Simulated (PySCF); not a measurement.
Molecule: SMILES FC(F)[C@@H]1CO[C@H](F)C1, C5H7F3O.

Geometry (Å), atoms numbered from 1 in this order:
```xyz
16

F     1.8464   -1.1973   -1.5522
C     1.3156   -0.0601   -1.0388
F     2.3550    0.7921   -0.8651
C     0.6385   -0.3473    0.2993
C    -0.5409   -1.3230    0.1196
O    -1.7394   -0.5786    0.3335
C    -1.4588    0.7590    0.3350
F    -1.5201    1.2606   -0.9648
C    -0.0298    0.9176    0.8509
H     0.6420    0.3731   -1.7922
H     1.3973   -0.7461    0.9744
H    -0.5266   -2.1310    0.8543
H    -0.5530   -1.7575   -0.8852
H    -2.2320    1.2991    0.8904
H    -0.0350    0.9148    1.9394
H     0.4332    1.8335    0.4899
```

Frames of a GFN2-xTB Langevin trajectory at 200 K; GIAO PBE0/pcSseg-1 shieldings in PySCF 2.14, gas phase, non-relativistic; equivalent atoms averaged within each frame.

Shifts are taken against calculated references (same method and geometry level): 19F (170.95 ppm) against CFCl3; 13C (186.93 ppm) and 1H (31.72 ppm) vs TMS; 17O (336.08 ppm) vs H2O. The references are static minima.

Problem. How do the shifts (ppm) fluctuate along the trajectory?

Solution. 
| time (fs) | F8 | F1 | F3 | C2 | C7 | C5 | C9 | C4 | O6 | H10 |
| --- | --- | --- | --- | --- | --- | --- | --- | --- | --- | --- |
| 250 | -135.0 | -135.8 | -144.0 | 125.0 | 111.7 | 76.7 | 44.6 | 41.7 | 96.9 | 6.50 |
| 425 | -103.8 | -145.2 | -133.6 | 123.3 | 122.7 | 76.5 | 36.1 | 42.4 | 106.5 | 6.18 |
| 625 | -134.9 | -132.9 | -120.4 | 130.5 | 114.9 | 79.3 | 49.1 | 46.7 | 118.2 | 5.70 |
| 800 | -149.0 | -134.3 | -106.9 | 132.2 | 118.0 | 68.8 | 44.0 | 48.2 | 129.3 | 7.07 |
| 1000 | -89.4 | -136.8 | -145.3 | 120.0 | 118.3 | 74.0 | 39.6 | 47.4 | 105.3 | 5.90 |
| mean of frames | -122.4 | -137.0 | -130.0 | 126.2 | 117.1 | 75.1 | 42.7 | 45.3 | 111.2 | 6.27 |
| standard deviation | 24.8 | 4.8 | 16.3 | 5.1 | 4.1 | 4.0 | 5.0 | 3.0 | 12.6 | 0.54 |

5 frames give an uncertainty of the mean of about the standard deviation over 2.2 at best, since frames this close in time may not be independent; classical motion lacks zero-point vibration, and the reference would need the same averaging.

Time and hardware: 5 timed runs behind this (PBE0/pcSseg-1 NMR shielding; inputs of 16 atoms) took 55 to 87 s of wall time each (median 77 s), on one thread of Intel Xeon at 2.5 GHz. The hosts were shared with other jobs, which can slow a run.
